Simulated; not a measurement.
All-electron atom: Pu44+ in [Kr] 4d10 4f4. Method: Dirac Kohn-Sham, LB94 model potential, spin-unpolarised, spherical densities, finite nucleus; open shells fill j = l - 1/2 first; Fermi nuclear charge, rms radius 5.8948 fm; computed with a radial shooting solver on a logarithmic mesh with Libxc functionals.

Unscreened Slater integrals over Kohn-Sham orbitals (hartree). Large and small components are both included. Empty in this configuration: 4f7/2.

integral           value
F0(4f5/2,4f5/2)   3.0818
F2(4f5/2,4f5/2)   1.6420
F4(4f5/2,4f5/2)   1.0741
F0(4f5/2,4d5/2)   2.8989
F2(4f5/2,4d5/2)   1.4304
F4(4f5/2,4d5/2)  0.92385
G1(4f5/2,4d5/2)   1.4257
G3(4f5/2,4d5/2)  0.99014
G5(4f5/2,4d5/2)  0.72930
F0(4f5/2,4d3/2)   2.9432
F2(4f5/2,4d3/2)   1.4614
G1(4f5/2,4d3/2)   1.5041
G3(4f5/2,4d3/2)   1.0358
F0(4f5/2,4p3/2)   2.8843
F2(4f5/2,4p3/2)   1.4330
G2(4f5/2,4p3/2)   1.0933
G4(4f5/2,4p3/2)  0.80915
F0(4f5/2,4f7/2)   3.0622
F2(4f5/2,4f7/2)   1.6344
F4(4f5/2,4f7/2)   1.0698
G2(4f5/2,4f7/2)   1.6152
G4(4f5/2,4f7/2)   1.0578
G6(4f5/2,4f7/2)  0.77516
F0(4d5/2,4d5/2)   2.7954
F2(4d5/2,4d5/2)   1.4220
F4(4d5/2,4d5/2)  0.96651
F0(4d5/2,4d3/2)   2.8329
F2(4d5/2,4d3/2)   1.4360
G2(4d5/2,4d3/2)   1.4236
G4(4d5/2,4d3/2)  0.96801
F0(4d5/2,4p3/2)   2.7811
F2(4d5/2,4p3/2)   1.4202
G1(4d5/2,4p3/2)   1.7542
G3(4d5/2,4p3/2)   1.1253
F0(4d5/2,4f7/2)   2.8831
F2(4d5/2,4f7/2)   1.4314
F4(4d5/2,4f7/2)  0.92747
G1(4d5/2,4f7/2)   1.4440
G3(4d5/2,4f7/2)   1.0024
G5(4d5/2,4f7/2)  0.73826
F0(4d3/2,4d3/2)   2.8727
F2(4d3/2,4d3/2)   1.4540
F0(4d3/2,4p3/2)   2.8174
F2(4d3/2,4p3/2)   1.4307
G1(4d3/2,4p3/2)   1.7372
G3(4d3/2,4p3/2)   1.1188
F0(4d3/2,4f7/2)   2.9265
F2(4d3/2,4f7/2)   1.4615
G3(4d3/2,4f7/2)   1.0350
G5(4d3/2,4f7/2)  0.75947
F0(4p3/2,4p3/2)   2.7753
F2(4p3/2,4p3/2)   1.4401
F0(4p3/2,4f7/2)   2.8691
F2(4p3/2,4f7/2)   1.4348
G2(4p3/2,4f7/2)   1.1065
G4(4p3/2,4f7/2)  0.81820
F0(4f7/2,4f7/2)   3.0431
F2(4f7/2,4f7/2)   1.6275
F4(4f7/2,4f7/2)   1.0661
F6(4f7/2,4f7/2)  0.78131

Timing: the calculation behind this took 0.12 s on one thread (processor not recorded).
